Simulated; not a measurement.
`C[Si](C)(F)F` + H₂O → `C[Si](O)(F)F` + CH₄ at 400 K and 1 bar (formal hydrolysis of the Si–C bond).

Isolated molecules relaxed with PBE0-D4/def2-TZVP; ΔE leaves out vibrations. CCSD(T)/CBS is the MP2 limit (def2-TZVPP, def2-QZVPP) plus CCSD(T) − MP2 in def2-TZVPP, frozen cores. This one scheme is used for every species. Each species was taken in one conformer, which may not be the lowest.

```json
{"species": "`C[Si](C)(F)F`", "CCSD(T)/CBS energy (Eh)": "-568.55831", "H − E (kJ/mol)": "243.3", "S (J/(mol·K))": "373.5"}
{"species": "H₂O", "CCSD(T)/CBS energy (Eh)": "-76.37941", "H − E (kJ/mol)": "69.8", "S (J/(mol·K))": "198.6"}
{"species": "`C[Si](O)(F)F`", "CCSD(T)/CBS energy (Eh)": "-604.51944", "H − E (kJ/mol)": "182.4", "S (J/(mol·K))": "367.1"}
{"species": "CH₄", "CCSD(T)/CBS energy (Eh)": "-40.46206", "H − E (kJ/mol)": "131.3", "S (J/(mol·K))": "197.2"}
```

H − E and S are ideal-gas, rigid-rotor, harmonic terms from PBE0-D4/def2-TZVP, for one conformer and one mirror image of each species. 1 Eh = 2625.50 kJ/mol, R = 8.31446 J/(mol·K).

Task: By hand: ΔE, ΔH, ΔS and ΔG.

Result: ΔE = (-604.51944) + (-40.46206) − (-568.55831) − (-76.37941) = -0.04378 Eh = -114.9 kJ/mol. Δ(H − E) = 182.4 + 131.3 − 243.3 − 69.8 = 0.6, so ΔH = -114.3 kJ/mol. ΔS = 367.1 + 197.2 − 373.5 − 198.6 = -7.8 J/(mol·K). ΔG = -114.3 − 400 × (-7.8)/1000 = -111.2 kJ/mol.

Task: By hand: the equilibrium constant, and the temperature at which ΔG would vanish if ΔH and ΔS stayed fixed.

Result: log₁₀ K = −ΔG/(RT ln 10) = 14.5. ΔG = 0 at ΔH/ΔS = 14654 K, far beyond where these terms or the molecules hold.

The number of gas molecules stays the same, so ΔS is small and ΔH decides. A doubt of 5 kJ/mol in ΔE shifts log₁₀ K by 0.7 here. Other conformers and mirror images would add mixing entropy, several J/(mol·K) or more a flexible species. These are equilibria of isolated gas molecules and say nothing of rates. Largest T1 diagnostic: 0.011 (customary marks: 0.02 for closed shells, 0.045 for open ones).

Wall times of runs on species here (3 to 11 atoms): PBE0-D4/def2-TZVPP single point (4 runs), 0.2 to 2.6 s each on 2 to 4 threads; CCSD(T)/def2-QZVPP single point (2 runs), 1.4 to 4.8 s each on 2 threads; PBE0-D4/def2-TZVP relaxation (4 runs), 0.8 to 18 s each on 2 to 4 threads; MP2/def2-QZVPP single point (2 runs), 12 to 18 s each on 4 threads; PBE0-D4/def2-TZVP vibrational analysis (4 runs), 0.8 s to 2 min each on 2 to 4 threads; CCSD(T)/def2-TZVPP single point (4 runs), 0.3 s to 2.7 min each on 2 to 4 threads. They ran on AMD EPYC 7B13 or Arm Neoverse V2 (where recorded). Some hosts were shared with other jobs. The program was a development build.
